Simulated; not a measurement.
A nucleus of charge 98.8 with 97 electrons, configuration [Rn] 5f10 7s1.

All-electron calculation, scalar-relativistic Kohn-Sham, r2SCAN, spin-polarised, spherical densities, finite nucleus; open shells are filled with parallel spins first (spin-orbit coupling, left out, can overturn this in heavy ions); meta-GGA in the generalised Kohn-Sham scheme; Fermi nuclear charge, rms radius 5.84 fm (estimated from 0.836 A^(1/3) + 0.57 fm). Program: a radial shooting solver on a logarithmic mesh with Libxc functionals.

Energy parts (eV):
total: -914855.30
kinetic: 1110660.71
electron-nucleus: -2346287.13
Hartree: 335402.71
exchange-correlation: -14631.59

Orbitals (lengths in bohr, moments of r in powers of bohr; <r^-3> diverges for s and p1/2):
orbital,occ.,eigenvalue (eV),<r^-3>,<r^4>,<1/r>
1s up,1,-138448.1,-,1.328e-07,140.3
1s down,1,-138448.1,-,1.328e-07,140.3
2s up,1,-26675.17,-,0.00001751,33.14
2s down,1,-26675.17,-,0.00001751,33.14
2p up,3,-21562.16,64780,0.00001726,26.49
2p down,3,-21562.15,64780,0.00001726,26.49
3s up,1,-6915.894,-,0.0006146,12.13
3s down,1,-6915.088,-,0.0006145,12.13
3p up,3,-5515.650,16200,0.0007786,10.29
3p down,3,-5514.792,16200,0.0007785,10.29
3d up,5,-4428.097,1672,0.0006092,9.448
3d down,5,-4427.438,1672,0.0006090,9.448
4s up,1,-1855.046,-,0.01195,5.311
4s down,1,-1854.671,-,0.01196,5.309
4p up,3,-1397.652,4427,0.01723,4.586
4p down,3,-1397.423,4424,0.01723,4.585
4d up,5,-981.3008,422.9,0.02128,4.134
4d down,5,-981.0043,422.6,0.02126,4.134
4f up,7,-557.8479,96.97,0.02204,3.792
4f down,7,-557.1875,96.92,0.02199,3.791
5s up,1,-439.5701,-,0.2007,2.433
5s down,1,-437.4024,-,0.1988,2.441
5p up,3,-294.7080,1110,0.3368,2.077
5p down,3,-291.7171,1121,0.3339,2.085
5d up,5,-152.9377,89.55,0.6486,1.748
5d down,5,-149.3917,90.34,0.6483,1.753
5f up,7,-23.4107,10.98,4.566,1.207
5f down,3,-20.0961,10.74,5.202,1.191
6s up,1,-77.2854,-,4.695,1.046
6s down,1,-74.6630,-,4.902,1.032
6p up,3,-42.4243,177.5,12.21,0.8144
6p down,3,-40.7035,170.6,12.38,0.8041
7s up,1,-16.1857,-,189.1,0.3884
7s down,0,-13.9205,-,241.9,0.3808

The highest occupied level is 7s up at -16.186 eV. Summed over all electrons, <r^2> = 61.52 bohr^2, which gives a Langevin (diamagnetic) susceptibility term of -48.7 x 10^-6 cm^3/mol. The spin density at the nucleus is 388.8 e/bohr^3 (1s 1.8, 2s -1.1, 3s -30.1, 4s 39.4, 5s -111.0, 6s 101.5, 7s 388.4). Spin moment in Bohr magnetons: 5.

The calculation behind this took 0.3 s of wall time on one thread (processor not recorded).
